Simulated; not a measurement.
Consider the formal hydrolysis of the Al–Se bond: `[CH3][Al]([OH])[Se][GaH2]` + H₂O → `[CH3][Al]([OH])[OH]` + `[GaH2][SeH]`.

Isolated molecules relaxed with PBE0-D4/def2-TZVP; ΔE leaves out vibrations. CCSD(T)/CBS is the MP2 limit (def2-TZVPP, def2-QZVPP) plus CCSD(T) − MP2 in def2-TZVPP, frozen cores. This one scheme is used for every species. Functionals use def2-TZVPP. B3LYP here is the variant with VWN-RPA as its local correlation; programs differ in this. HSE06 is defined as in plane-wave codes. For Ga, Se outer-core shells are correlated without core-valence functions, which leaves a few kJ/mol of doubt a bond. Scalar relativity is left out up to krypton. One conformer a species, not always the lowest. Close contacts that the SMILES don't draw, and that count in the energies: Ga···O 2.10 Å in `[CH3][Al]([OH])[Se][GaH2]`.

| level | ΔE (kJ/mol) | difference from CCSD(T)/CBS |
| --- | --- | --- |
| LDA (SPW92) | 28.0 | 3.0 |
| PBE-D4 | 20.4 | -4.6 |
| revPBE-D4 | 18.8 | -6.2 |
| BLYP-D4 | -0.3 | -25.3 |
| B97M-V | 13.9 | -11.1 |
| PBE0-D4 | 28.7 | 3.7 |
| r2SCANh-D4 | 23.0 | -2.0 |
| r2SCAN0-D4 | 26.6 | 1.6 |
| HSE06-D4 | 28.9 | 3.9 |
| BHLYP-D4 | 18.6 | -6.4 |
| CAM-B3LYP-D4 | 6.4 | -18.6 |
| B2PLYP | 6.9 | -18.1 |
| PBE-QIDH | 30.6 | 5.6 |
| PBE | 12.5 | -12.5 |
| revPBE | 5.3 | -19.7 |
| BLYP | -15.6 | -40.6 |
| r2SCAN | 18.3 | -6.7 |
| PBE0 | 21.6 | -3.4 |
| B3LYP | -4.7 | -29.7 |
| r2SCANh | 20.7 | -4.3 |
| r2SCAN0 | 24.1 | -0.9 |
| HSE06 | 21.9 | -3.1 |
| BHLYP | 4.1 | -20.9 |
| CAM-B3LYP | -1.4 | -26.4 |
| LC-ωPBE | 17.9 | -7.1 |
| RPA@PBE/def2-TZVPP | 18.8 | -6.2 |
| HF/def2-SVP | 16.8 | -8.2 |
| CCSD/def2-SVP | 23.7 | -1.3 |
| CCSD(T)/def2-SVP | 27.0 | 2.0 |
| HF/def2-TZVPP | 4.2 | -20.8 |
| MP2/def2-TZVPP | 27.7 | 2.7 |
| SCS-MP2/def2-TZVPP | 19.1 | -5.9 |
| CCSD/def2-TZVPP | 19.0 | -6.0 |
| CCSD(T)/def2-TZVPP | 23.4 | -1.6 |
| HF/def2-QZVPP | 1.7 | -23.3 |
| MP2/def2-QZVPP | 27.8 | 2.8 |
| SCS-MP2/def2-QZVPP | 18.9 | -6.1 |
| HF/CBS(def2) | 1.4 | -23.6 |
| MP2/CBS(def2) | 29.3 | 4.3 |
| CCSD/CBS(def2) | 20.7 | -4.3 |
| CCSD(T)/CBS | 25.0 | 0 |

Largest T1 diagnostic among the species: 0.012.

In def2-TZVPP, CCSD(T) changes the Hartree–Fock value by +19.1 kJ/mol (the triples alone add +4.4 kJ/mol) and MP2 changes it by +23.4 kJ/mol. From PBE to PBE0 (25 % exact exchange), in def2-TZVPP and without D4, ΔE moves by +9.2 kJ/mol. Leaving LDA and LC-ωPBE aside and taking each functional with its dispersion term where it has one, the values spread over 30.9 kJ/mol, from BLYP-D4 to PBE-QIDH. LDA lies +15.5 kJ/mol from PBE without D4.

CCSD(T)/CBS has its own doubt, a few kJ/mol and more with outer-core shells, so smaller differences from it don't rank the levels.

Wall times of runs on species here (3 to 11 atoms): revPBE-D4/def2-TZVPP single point (4 runs), 0.2 to 7.5 s each on 2 to 4 threads, plus one NVIDIA H100 GPU for one of the runs; CCSD(T)/def2-SVP single point (4 runs), 0.15 to 4.9 s each on 2 to 4 threads, plus one NVIDIA H100 GPU for one of the runs; r2SCAN0-D4/def2-TZVPP single point (4 runs), 0.4 to 4.5 s each on 2 to 4 threads, plus one NVIDIA H100 GPU for one of the runs; PBE0-D4/def2-TZVP vibrational analysis (4 runs), 0.8 s to 3.2 min each on 2 to 4 threads, plus one NVIDIA H100 GPU for one of the runs. They ran on AMD EPYC 7R13 or Arm Neoverse V1 (where recorded). Some hosts and some GPUs were shared, and the program was a development build.
